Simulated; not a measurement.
All-electron atom: Fe3+ in [Ar] 3d5.

Calculated with a radial shooting solver on a logarithmic mesh with Libxc functionals: scalar-relativistic Kohn-Sham, BLYP, spin-unpolarised, spherical densities, point nucleus.

Energy parts (eV):
part                      energy
total                 -34574.604
kinetic                34991.785
electron-nucleus      -81809.730
Hartree                13736.643
exchange-correlation   -1493.302

Orbitals (lengths in bohr, moments of r in powers of bohr):
orbital  occ.  eigenvalue (eV)   <1/r>       <r^4>     <r^2>      <r>
1s          2        -7039.374   25.98  0.00005430  0.004595  0.05845
2s          2        -858.0950   5.558     0.01236   0.08416   0.2670
2p          6        -737.0250   5.454    0.009452   0.06817   0.2355
3s          2        -130.9516   1.761      0.8943    0.7455   0.8042
3p          6         -96.8287   1.627       1.215    0.8390   0.8449
3d          5         -43.2000   1.311       3.488     1.242   0.9921
4s          0         -31.6768  0.5820       49.63     5.788    2.267
4p          0         -24.5532  0.5056       85.91     7.573    2.589

The highest occupied level is 3d at -43.200 eV. The density falls to 0.001 e/bohr^3 at r = 2.76 bohr. For comparison, the ionisation energy in NIST's Atomic Spectra Database is 54.91 eV (measured). In exact Kohn-Sham theory the highest level is minus the ionisation energy, but local and semilocal functionals leave it too shallow, through self-interaction and a potential that decays too fast; potentials with the right tail come closer.

Beside tabulated values, note that spin-unpolarised runs miss the spin-polarisation part of the exchange energy of open shells.

Time and hardware: the calculation behind this took 0.08 s of wall time on one thread (processor not recorded).
